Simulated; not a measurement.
Rn70+, configuration [Ne] 3s2 3p4.

Calculated with a radial shooting solver on a logarithmic mesh with Libxc functionals: scalar-relativistic Kohn-Sham, PBE, spin-polarised, spherical densities, finite nucleus; open shells are filled with parallel spins first (spin-orbit coupling, left out, can overturn this in heavy ions); Fermi nuclear charge, rms radius 5.6915 fm.

Energy parts (hartree):
part                       energy
total                 -17568.2528
kinetic                20865.2826
electron-nucleus      -39783.9193
Hartree                 1552.1435
exchange-correlation    -201.7596

Orbitals (lengths in bohr, moments of r in powers of bohr; <r^-3> diverges for s and p1/2):
\begin{tabular}{lrrrr}
orbital & occ. & eigenvalue (hartree) & <r^-3> & <r^2> \\ \hline
1s up & 1 & -3845.275 & - & 0.0003151 \\
1s down & 1 & -3844.941 & - & 0.0003151 \\
2s up & 1 & -875.2706 & - & 0.004658 \\
2s down & 1 & -875.0441 & - & 0.004656 \\
2p up & 3 & -776.3536 & 36610 & 0.004008 \\
2p down & 3 & -776.0258 & 36600 & 0.004007 \\
3s up & 1 & -349.0783 & - & 0.02659 \\
3s down & 1 & -348.1265 & - & 0.02662 \\
3p up & 3 & -320.3723 & 10280 & 0.02686 \\
3p down & 1 & -319.4272 & 10280 & 0.02690 \\
\end{tabular}

The highest occupied level is 3p down at -8692.1 eV. The density falls to 0.001 e/bohr^3 at r = 0.48 bohr. For comparison, the ionisation energy in NIST's Atomic Spectra Database is 8570 eV (theoretical). In exact Kohn-Sham theory the highest level is minus the ionisation energy, but local and semilocal functionals leave it too shallow, through self-interaction and a potential that decays too fast; potentials with the right tail come closer. The spin density at the nucleus is -114.2 e/bohr^3 (1s -229.5, 2s 39.9, 3s 75.3). Summed over all electrons, <r^2> = 0.1947 bohr^2, which gives a Langevin (diamagnetic) susceptibility term of -0.154 x 10^-6 cm^3/mol. The electron density at the nucleus is 4.086e+06 e/bohr^3 (large components only). Spin moment in Bohr magnetons: 2.

Cost: the run behind this needed 0.1 s (wall time) on one thread (processor not recorded).
